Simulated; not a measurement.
The numbers below are computed, except where a source is named.
Isoelectronic series with 74 electrons, each ion in its NIST ground configuration. Code: a radial shooting solver on a logarithmic mesh with Libxc functionals. Model: Dirac Kohn-Sham, PBE, spin-unpolarised, spherical densities, point nucleus; open shells fill j = l - 1/2 first. Total energies (hartree) and orbital eigenvalues (Ry) (* marks an orbital that is empty in some or all of the ions):

ion,configuration,E (hartree),6s1/2*,5d5/2,5d3/2,5p3/2,5p1/2
Pu20+,[Xe] 4f14 5d6,-29557.3102,-28.09077,-35.95408,-36.83039,-44.38995,-49.55831
Am21+,[Xe] 4f14 5d6,-30369.2392,-30.28845,-38.72543,-39.67627,-47.48750,-53.07768
Cm22+,[Xe] 4f14 5d6,-31196.4163,-32.56237,-41.58206,-42.61149,-50.67469,-56.71330
Bk23+,[Xe] 4f14 5d6,-32039.1515,-34.91314,-44.52364,-45.63585,-53.95137,-60.46647
Cf24+,[Xe] 4f14 5d6,-32897.7742,-37.34140,-47.54988,-48.74920,-57.31743,-64.33862
Es25+,[Xe] 4f14 5d6,-33772.6341,-39.84789,-50.66051,-51.95143,-60.77279,-68.33130
Fm26+,[Xe] 4f14 5d6,-34664.1035,-42.43341,-53.85529,-55.24244,-64.31741,-72.44619
Md27+,[Xe] 4f14 5d6,-35572.5791,-45.09884,-57.13401,-58.62218,-67.95124,-76.68510
No28+,[Xe] 4f14 5d6,-36498.4844,-47.84516,-60.49646,-62.09059,-71.67429,-81.05000
Lr29+,[Xe] 4f14 5d6,-37442.2723,-50.67338,-63.94247,-65.64765,-75.48655,-85.54300
Rf30+,[Xe] 4f14 5d6,-38404.4279,-53.58466,-67.47187,-69.29337,-79.38804,-90.16638
Db31+,[Xe] 4f14 5d6,-39385.4722,-56.58020,-71.08451,-73.02774,-83.37881,-94.92257
Sg32+,[Xe] 4f14 5d6,-40385.9655,-59.66132,-74.78024,-76.85079,-87.45889,-99.81423
Bh33+,[Xe] 4f14 5d6,-41406.5121,-62.82945,-78.55892,-80.76255,-91.62834,-104.8442
Hs34+,[Xe] 4f14 5d6,-42447.7651,-66.08614,-82.42043,-84.76306,-95.88723,-110.0155
Mt35+,[Xe] 4f14 5d6,-43510.4324,-69.43305,-86.36464,-88.85238,-100.2356,-115.3315

Cost: 16 timed runs behind this took 0.23 to 0.25 s of wall time each (median 0.24 s), on one thread (processor not recorded).
